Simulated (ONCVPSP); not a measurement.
# Transferability test, ONCV potential for neptunium

```
Element                 : neptunium (Np)
Generator               : ONCVPSP 4.0.1
Type                    : optimised norm-conserving Vanderbilt (ONCV)
Functional              : PBE
Relativity              : fully relativistic
Frozen core             : [Rn]
Valence charge          : 7
Reference configuration : 5f4 6d1 7s1 (charge +1)
Partial waves           : 7s: rc 3.55 bohr, ncon 4, nbas 8, qcut 2 1/bohr, 2 projectors, debl 0.7 Ha; p scattering state at 0.09 Ha: rc 3.40 bohr, ncon 3, nbas 7, qcut 2.7 1/bohr, 2 projectors, debl 2.1 Ha; 6d: rc 2.85 bohr, ncon 3, nbas 7, qcut 3.4 1/bohr, 2 projectors, debl 3.8 Ha; 5f: rc 1.60 bohr, ncon 3, nbas 8, qcut 12.1 1/bohr, 2 projectors, debl 2 Ha
Local potential         : polynomial inside 1.35 bohr (lpopt 4, dvloc0 3 Ha)
Core correction         : none
```

Open shells are filled in proportion to 2j + 1.

In the p channel the program set the typed energies aside and used 0.050, 2.150 Ha (j = l + 1/2; the other j can differ).

Energies are relative to the spin-unpolarised reference configuration 5f4 6d1 7s1; without spin polarisation the order of configurations can differ from experiment.

Question: Give the all-electron excitation energy and the error of the potential for: 5f4 6d1 7s2; 5f4 6d1 7s0; 5f4 6d0 7s0; 5f4 6d2 7s0.

Answer:

```csv
valence configuration,charge,ΔE all-electron (eV),error AE − PS (meV)
5f4 6d1 7s2,0,-6.827,+26
5f4 6d1 7s0,+2,12.255,+114
5f4 6d0 7s0,+3,30.575,+473
5f4 6d2 7s0,+1,1.647,+29
```

Levels in the configuration 5f4 6d1 7s2:

| level | all-electron (eV) | pseudo (eV) |
| --- | --- | --- |
| 5f j=7/2 | -3.726 | -3.748 |
| 5f j=5/2 | -4.689 | -4.714 |
| 6d j=5/2 | -2.075 | -2.093 |
| 6d j=3/2 | -2.590 | -2.604 |
| 7s j=1/2 | -4.313 | -4.346 |

Note: ghosts flagged at negative energy: s at -103.6 eV, p3/2 at -33.2 eV, p1/2 at -19.0 eV (a further GHOST(-) flag falls on a real empty level of the atom); GHOST(+) flagged for s at 34.3 eV, p3/2 at 74.4 eV. A true bound ghost makes a file unfit for plane-wave use.

The ONCVPSP run behind this took 13 s (wall time) on one thread (processor not recorded).
